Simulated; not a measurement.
Consider the ligand exchange at the Al–C bond: `CB[CH2][AlH2]` + `N[SiH2]O[SiH3]` → `[AlH2][NH][SiH2]O[SiH3]` + `CBC`.

Program: an electronic-structure code. Geometries: PBE0-D4/def2-TZVP. ΔE: electronic, gas phase. CCSD(T)/CBS is the MP2 limit (def2-TZVPP, def2-QZVPP) plus CCSD(T) − MP2 in def2-TZVPP, frozen cores. Each species was taken in one conformer, which may not be the lowest.

| species | CCSD(T)/CBS(def2) energy (Eh) |
| --- | --- |
| `CB[CH2][AlH2]` | -347.72419 |
| `N[SiH2]O[SiH3]` | -712.36147 |
| `[AlH2][NH][SiH2]O[SiH3]` | -955.00198 |
| `CBC` | -105.11307 |

Problem. Work out ΔE.

Solution. ΔE = (-955.00198) + (-105.11307) − (-347.72419) − (-712.36147) = -0.02939 Eh = -77.2 kJ/mol.

Largest T1 diagnostic among the species: 0.012.

Leaving LDA and LC-ωPBE aside and taking each functional with its dispersion term where it has one, the values, not all of them listed here, spread over 15.2 kJ/mol, from BHLYP-D4 to PBE-D4. From BLYP to BHLYP (50 % exact exchange), in def2-TZVPP and without D4, ΔE moves by −5.4 kJ/mol. At CCSD(T), def2-SVP lies −7.3 kJ/mol from the extrapolated value and def2-TZVPP −1.1 kJ/mol.

Wall times of runs on species here (10 to 13 atoms): CCSD(T)/def2-SVP single point (4 runs), 2.4 to 3.9 s each; CCSD(T)/def2-TZVPP single point (4 runs), 39 s to 5.4 min each. They ran on 2 to 4 threads of AMD EPYC 7B13 or Arm Neoverse V1 (where recorded). Some hosts were shared with other jobs. The program was a development build.
